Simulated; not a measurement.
Am4+, 91 electrons, occupied as [Rn] 5f5 (the NIST ground configuration). All-electron calculation, Dirac Kohn-Sham, PBE, spin-unpolarised, spherical densities, finite nucleus; open shells fill j = l - 1/2 first; Fermi nuclear charge, rms radius 5.9048 fm. Program: a radial shooting solver on a logarithmic mesh with Libxc functionals.

X-ray form factor f0, the Fourier transform of the density (f0(0) = 91):

sin(theta)/lambda (1/angstrom)  f0 (electrons)
0.05                                    90.156
0.1                                     87.770
0.15                                    84.222
0.2                                     79.998
0.25                                    75.551
0.3                                     71.214
0.4                                     63.500
0.5                                     57.178
0.6                                     51.908
0.8                                     43.431
1                                       36.937
1.25                                    30.689
1.5                                     25.717
2                                       18.666

The run behind this took 0.18 s of wall time on one thread (processor not recorded).
